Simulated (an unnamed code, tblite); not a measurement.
Removing and adding an electron: Mo(CtBu)(OMe)3 (C8H18MoO3). The state is a singlet with charge 0. Geometry: PBE-D4/def2-SVP. The unnamed code, gas phase; energy differences of separate SCF runs; the oxidised species was run as a doublet alone; the reduced species was run as a doublet alone.

```xyz
30

Mo    1.1025   -0.6604    1.2515
C     0.0251   -0.0189    0.0355
C    -0.8941    0.5298   -1.0084
C    -2.1271    1.1599   -0.3204
C    -0.1459    1.6062   -1.8284
C    -1.3465   -0.6173   -1.9414
H    -2.6722    0.4083    0.2850
H    -2.8272    1.5689   -1.0794
H    -1.8271    1.9866    0.3544
H    -0.8126    2.0316   -2.6082
H     0.7440    1.1766   -2.3307
H     0.1986    2.4344   -1.1773
H    -1.8857   -1.4026   -1.3744
H    -0.4770   -1.0933   -2.4373
H    -2.0266   -0.2300   -2.7294
O     1.4839    0.8111    2.3751
C     1.1319    2.1702    2.4269
H     2.0417    2.8059    2.3390
H     0.6468    2.4029    3.4016
H     0.4291    2.4450    1.6078
O     2.5975   -1.2879    0.2796
C     2.9883   -1.3337   -1.0691
H     3.2104   -2.3831   -1.3672
H     3.9135   -0.7334   -1.2217
H     2.1948   -0.9358   -1.7416
O     0.1094   -2.0297    2.0956
C    -1.1759   -2.5822    1.9671
H    -1.7289   -2.4928    2.9291
H    -1.1048   -3.6642    1.7145
H    -1.7658   -2.0721    1.1721
```

In the def2 sets Mo takes a core potential; there is no spin–orbit coupling. The xTB rows come from tblite. HOMO above LUMO, or a gap near zero within one spin, warns that the state may not be the lowest or that an electron is smeared out.

```json
{"level": "GFN1-xTB", "−HOMO (eV)": "10.46", "vertical IE (eV)": "12.99", "−LUMO (eV)": "6.77", "vertical EA (eV)": "4.29", "HOMO–LUMO gap (eV)": "3.68", "IE − EA (eV)": "8.70", "remarks": "–"}
{"level": "GFN2-xTB", "−HOMO (eV)": "8.73", "vertical IE (eV)": "11.58", "−LUMO (eV)": "5.92", "vertical EA (eV)": "3.34", "HOMO–LUMO gap (eV)": "2.81", "IE − EA (eV)": "8.24", "remarks": "–"}
{"level": "PBE-D4/def2-SVP", "−HOMO (eV)": "5.31", "vertical IE (eV)": "7.97", "−LUMO (eV)": "1.23", "vertical EA (eV)": "-1.14", "HOMO–LUMO gap (eV)": "4.08", "IE − EA (eV)": "9.11", "remarks": "HOMO above zero (-1 doublet), gap within one spin near zero (+1 doublet), gap within one spin near zero (-1 doublet), restricted SCF unstable in HF (singlet)"}
{"level": "PBE0-D4/def2-SVP", "−HOMO (eV)": "6.59", "vertical IE (eV)": "8.27", "−LUMO (eV)": "0.42", "vertical EA (eV)": "-0.99", "HOMO–LUMO gap (eV)": "6.17", "IE − EA (eV)": "9.25", "remarks": "HOMO above zero (-1 doublet), restricted SCF unstable in HF (singlet)"}
```

   A HOMO above zero means that the electron is unbound at that level or that self-interaction error raises the level; the energy of removing that electron tells which. Raw xTB energy differences between charge states are shifted by several eV; the methods need an empirical correction for them. Sets without diffuse functions give affinities that are too small. A negative affinity means that the extra electron isn't bound; its size then hangs on the basis.

Wall times with 30 atoms in the input: PBE-D4/def2-SVP single point in the unnamed code (3 runs), 6 to 47 s each on 4 threads; PBE0-D4/def2-SVP single point in the unnamed code (3 runs), 11 s to 2.1 min each on 4 threads. They ran on Arm Neoverse V2. The times give a sense of scale, and aren't a controlled comparison. The hosts were shared, and the unnamed code was a development build.
